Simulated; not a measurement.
Results of a calculation; reference values are marked as such.
K II, configuration [Ar] (the NIST ground configuration). Level of theory: non-relativistic Kohn-Sham, SCAN, spin-polarised, spherical densities, point nucleus; meta-GGA in the generalised Kohn-Sham scheme (a radial shooting solver on a logarithmic mesh with Libxc functionals).

Local quantities along the radius. ELF = 1/(1 + alpha^2) is the electron localisation function; alpha = (tau - tau_W)/tau_unif compares the Pauli kinetic energy density with that of the uniform gas (summed over spins); 4 pi r^2 rho is in e/bohr.

r (bohr),ELF,alpha,4 pi r^2 rho
0.003791,1.000,0.01243,0.7098
0.004274,1.000,0.01274,0.8859
0.004819,1.000,0.01310,1.103
0.005434,1.000,0.01352,1.370
0.006078,1.000,0.01397,1.673
0.006853,1.000,0.01454,2.065
0.007726,1.000,0.01520,2.539
0.008711,1.000,0.01599,3.110
0.009822,1.000,0.01693,3.790
0.01107,1.000,0.01806,4.595
0.01249,1.000,0.01943,5.537
0.01408,1.000,0.02109,6.627
0.01587,0.999,0.02315,7.871
0.0179,0.999,0.02571,9.269
0.02018,0.999,0.02895,10.81
0.02275,0.999,0.03309,12.47
0.02545,0.999,0.03809,14.10
0.02869,0.998,0.04510,15.87
0.03235,0.997,0.05456,17.59
0.03648,0.995,0.06760,19.18
0.04113,0.993,0.08597,20.53
0.04637,0.988,0.1125,21.52
0.05228,0.978,0.1517,22.08
0.05895,0.957,0.2108,22.12
0.06646,0.917,0.3015,21.64
0.07494,0.837,0.4407,20.69
0.08449,0.703,0.6495,19.41
0.09526,0.522,0.9562,18.01
0.1074,0.369,1.308,16.78
0.1201,0.279,1.607,16.01
0.1355,0.249,1.738,15.81
0.1527,0.283,1.591,16.37
0.1722,0.381,1.275,17.64
0.1942,0.522,0.9575,19.37
0.2189,0.669,0.7040,21.15
0.2468,0.769,0.5479,22.46
0.2783,0.827,0.4571,22.84
0.3138,0.853,0.4145,21.97
0.3538,0.853,0.4151,19.83
0.3989,0.817,0.4729,16.71
0.4497,0.710,0.6394,13.13
0.5071,0.458,1.087,9.738
0.5672,0.222,1.871,7.259
0.6395,0.106,2.904,5.654
0.721,0.115,2.768,5.160
0.8129,0.275,1.622,5.493
0.9166,0.570,0.8684,6.164
1.033,0.790,0.5163,6.696
1.165,0.864,0.3968,6.752
1.314,0.883,0.3634,6.237
1.481,0.876,0.3754,5.261
1.67,0.848,0.4228,4.048
1.883,0.793,0.5112,2.837
2.123,0.696,0.6607,1.805
2.375,0.550,0.9047,1.078
2.677,0.363,1.325,0.5594
3.019,0.181,2.127,0.2576
3.404,0.068,3.702,0.1043
3.838,0.020,7.001,0.03667
4.327,0.005,14.55,0.01105
4.879,0.001,33.68,0.002803

On this mesh the ELF has minima near r = 0.14, 0.64 bohr, which separate the shells, and maxima near 0.31 (0.85), 1.3 (0.88).

Run time: the run behind this took 0.1 s (wall time) on one thread (processor not recorded).
